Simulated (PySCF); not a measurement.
Isomers of C3H8O2Si2, one GFN2-xTB conformer each. Single-point energies are computed at PBE0/pcSseg-1 (PySCF, gas phase, no added dispersion term), electronic only.

| SMILES | GFN2-xTB relative energy (kJ/mol) |
| --- | --- |
| C#CC[Si@@H](O)O[SiH3] | 39.9 |
| [SiH3]C[SiH]1OC=CO1 | 98.5 |
| COC1=C[SiH2]O[SiH2]1 | 91.6 |
| CC#C[SiH2]O[SiH2]O | 0.0 |
| O=C(O)[SiH]1C[SiH2]C1 | 390.0 |
| C#CC[SiH2]O[SiH2]O | 25.6 |
| O=C/C=C\O[SiH2][SiH3] | 256.5 |
| O=C(O)C1[SiH2]C[SiH2]1 | 311.4 |
| C#C[Si@](C)(O)O[SiH3] | 74.4 |

Conformers: `[CH:1]#[C:2][CH2:3][Si@@H:4]([OH:5])[O:6][SiH3:7]` with C2–C3–Si4–O5 53°, C3–Si4–O5–H -45°, C3–Si4–O6–Si7 -136°; `[SiH3:1][CH2:2][SiH:3]1[O:4][CH:5]=[CH:6][O:7]1` with Si1–C2–Si3–O4 -53°; `[CH3:1][O:2][C:3]1=[CH:4][SiH2:5][O:6][SiH2:7]1` with C1–O2–C3–C4 0°; `[CH3:1][C:2]#[C:3][SiH2:4][O:5][SiH2:6][OH:7]` with C3–Si4–O5–Si6 53°, Si4–O5–Si6–O7 179°, O5–Si6–O7–H 42°; `[O:1]=[C:2]([OH:3])[SiH:4]1[CH2:5][SiH2:6][CH2:7]1` with O1–C2–O3–H 0°, O1–C2–Si4–C5 46°; `[CH:1]#[C:2][CH2:3][SiH2:4][O:5][SiH2:6][OH:7]` with C2–C3–Si4–O5 -56°, C3–Si4–O5–Si6 52°, Si4–O5–Si6–O7 -5°, O5–Si6–O7–H -25°; `[O:1]=[CH:2]/[CH:3]=[CH:4]\[O:5][SiH2:6][SiH3:7]` with O1–C2–C3–C4 -7°, C3–C4–O5–Si6 -11°, C4–O5–Si6–Si7 91°; `[O:1]=[C:2]([OH:3])[CH:4]1[SiH2:5][CH2:6][SiH2:7]1` with O1–C2–O3–H 0°, O1–C2–C4–Si5 49°; `[CH:1]#[C:2][Si@:3]([CH3:4])([OH:5])[O:6][SiH3:7]` with C2–Si3–O5–H -71°, C2–Si3–O6–Si7 -58°.

What does PBE0/pcSseg-1 give for the same structures?

```json
{"SMILES": "C#C[Si@](C)(O)O[SiH3]", "PBE0/pcSseg-1 E (Eh)": "-848.04481", "PBE0/pcSseg-1 (kJ/mol)": "0.0", "GFN2-xTB (kJ/mol)": "74.4", "point group": "C1"}
{"SMILES": "CC#C[SiH2]O[SiH2]O", "PBE0/pcSseg-1 E (Eh)": "-848.03644", "PBE0/pcSseg-1 (kJ/mol)": "22.0", "GFN2-xTB (kJ/mol)": "0.0", "point group": "C1"}
{"SMILES": "C#CC[Si@@H](O)O[SiH3]", "PBE0/pcSseg-1 E (Eh)": "-848.02107", "PBE0/pcSseg-1 (kJ/mol)": "62.3", "GFN2-xTB (kJ/mol)": "39.9", "point group": "C1"}
{"SMILES": "C#CC[SiH2]O[SiH2]O", "PBE0/pcSseg-1 E (Eh)": "-848.02093", "PBE0/pcSseg-1 (kJ/mol)": "62.7", "GFN2-xTB (kJ/mol)": "25.6", "point group": "C1"}
{"SMILES": "[SiH3]C[SiH]1OC=CO1", "PBE0/pcSseg-1 E (Eh)": "-848.01365", "PBE0/pcSseg-1 (kJ/mol)": "81.8", "GFN2-xTB (kJ/mol)": "98.5", "point group": "–"}
{"SMILES": "COC1=C[SiH2]O[SiH2]1", "PBE0/pcSseg-1 E (Eh)": "-848.01300", "PBE0/pcSseg-1 (kJ/mol)": "83.5", "GFN2-xTB (kJ/mol)": "91.6", "point group": "Cs"}
{"SMILES": "O=C(O)C1[SiH2]C[SiH2]1", "PBE0/pcSseg-1 E (Eh)": "-847.99563", "PBE0/pcSseg-1 (kJ/mol)": "129.1", "GFN2-xTB (kJ/mol)": "311.4", "point group": "Cs"}
{"SMILES": "O=C(O)[SiH]1C[SiH2]C1", "PBE0/pcSseg-1 E (Eh)": "-847.99210", "PBE0/pcSseg-1 (kJ/mol)": "138.4", "GFN2-xTB (kJ/mol)": "390.0", "point group": "near Cs"}
{"SMILES": "O=C/C=C\\O[SiH2][SiH3]", "PBE0/pcSseg-1 E (Eh)": "-847.95378", "PBE0/pcSseg-1 (kJ/mol)": "239.0", "GFN2-xTB (kJ/mol)": "256.5", "point group": "C1"}
```

GFN2-xTB puts CC#C[SiH2]O[SiH2]O lowest instead; measured from each level's own lowest isomer, the values differ by up to 251.6 kJ/mol (O=C(O)[SiH]1C[SiH2]C1: 390.0 against 138.4). As drawn, the lowest has a C≡C bond, an O–H bond and an Si–C bond, which the highest lacks; the highest has a C=O bond, an Si–Si bond and a C=C bond outside aromatic rings, which the lowest lacks. Neighbours about 10 kJ/mol apart or less (C#CC[Si@@H](O)O[SiH3] and C#CC[SiH2]O[SiH2]O; [SiH3]C[SiH]1OC=CO1 and COC1=C[SiH2]O[SiH2]1; O=C(O)C1[SiH2]C[SiH2]1 and O=C(O)[SiH]1C[SiH2]C1) can change places with a better method, another conformer or zero-point energy.

Which frontier levels, dipoles and rotational constants go with these structures?

```tsv
SMILES	HOMO (eV, PBE0/pcSseg-1)	LUMO (eV)	dipole (D)	A, B, C (MHz)
C#C[Si@](C)(O)O[SiH3]	-8.23	0.12	1.09	2063, 1242, 1005
CC#C[SiH2]O[SiH2]O	-7.80	-0.15	2.66	3495, 704.2, 613.5
C#CC[Si@@H](O)O[SiH3]	-7.52	0.38	0.51	5215, 800.7, 736.2
C#CC[SiH2]O[SiH2]O	-7.89	0.25	2.25	2185, 1546, 966.7
[SiH3]C[SiH]1OC=CO1	-6.12	0.72	0.59	3140, 1271, 1185
COC1=C[SiH2]O[SiH2]1	-7.07	-0.08	2.63	3257, 1343, 979.2
O=C(O)C1[SiH2]C[SiH2]1	-7.90	-0.36	1.40	2791, 1390, 1161
O=C(O)[SiH]1C[SiH2]C1	-7.66	-0.93	1.35	3712, 1044, 1004
O=C/C=C\O[SiH2][SiH3]	-7.42	-1.99	2.69	2804, 1351, 1069
```

Time and hardware: 9 timed runs behind this (PBE0/pcSseg-1 NMR shielding; inputs of 15 atoms) needed 19 to 58 s of wall time each (median 46 s), on one thread of Arm Neoverse N1 or Arm Neoverse V2. The hosts were shared, so the times are rough.
